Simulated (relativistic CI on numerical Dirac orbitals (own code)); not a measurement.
## Radial parameters of Sg V

Computed by Dirac-Coulomb-Breit CI, orbitals from a KLI potential per configuration, a model potential for QED, valence Slater integrals scaled by 0.85, P86 correlation energy added to each configuration (own radial code, finite nucleus).

Slater integrals F^k, G^k are unscaled and averaged over j, outside the closed core [Xe] 4f14 5d10 5f14 6s2; ζ comes from projecting the Hamiltonian with its Breit term on Σ l·s of the shell.

- 6p⁶6d²: F^2(6d,6d) = 56737, F^4(6d,6d) = 38244, ζ(6d) = 5144.2 cm⁻¹; <r>(6d) = 1.889, <r^2>(6d) = 4.034 (bohr units).
- 6p⁶6d7s: ζ(6d) = 5417.5, G^2(6d,7s) = 32095 cm⁻¹; <r>(6d) = 1.884, <r^2>(6d) = 4.02, <r>(7s) = 2.446, <r^2>(7s) = 6.627 (bohr units).
- 6p⁶6d7p: ζ(6d) = 5801.4, F^2(6d,7p) = 31193, G^1(6d,7p) = 16920, G^3(6d,7p) = 13512, ζ(7p) = 22489 cm⁻¹; <r>(6d) = 1.862, <r^2>(6d) = 3.925, <r>(7p) = 3.046, <r^2>(7p) = 10.32 (bohr units).

(1) Give the Racah parameters of the d shell in 6p⁶6d².

In this model ζ of a weakly bound d, f or g electron outside closed shells comes out too small, for d by up to a factor of two or three and at times with the wrong sign; that of an outer p electron is too small as well.

Averages of the first 10 configurations, taken without configuration mixing, which lowers the lowest level and can move excited configurations by several eV; other configurations of the list can lie among them:

```tsv
Configuration	Parity	States	Average energy above the lowest level (eV)
6p⁶6d²	even	45	2.5
6p⁶6d7s	even	20	4.4
6p⁶7s²	even	1	7.4
6p⁶6d7p	odd	60	15.1
6p⁶6d6f	odd	140	26.7
6p⁶7s7p	odd	12	17.5
6p⁶6d6g	even	180	38.9
6p⁶6d7d	even	100	25.8
6p⁶6f²	even	91	53.2
6p⁶6d8s	even	20	25.2
```

## Answers

(1) B = F²/49 − 5F⁴/441 = 724 cm⁻¹ and C = 35F⁴/441 = 3035 cm⁻¹; values fitted to spectra at such low charge are typically 15 to 30 % smaller.

Run time: the run behind this took 2.8 s (wall time) on one thread (processor not recorded).
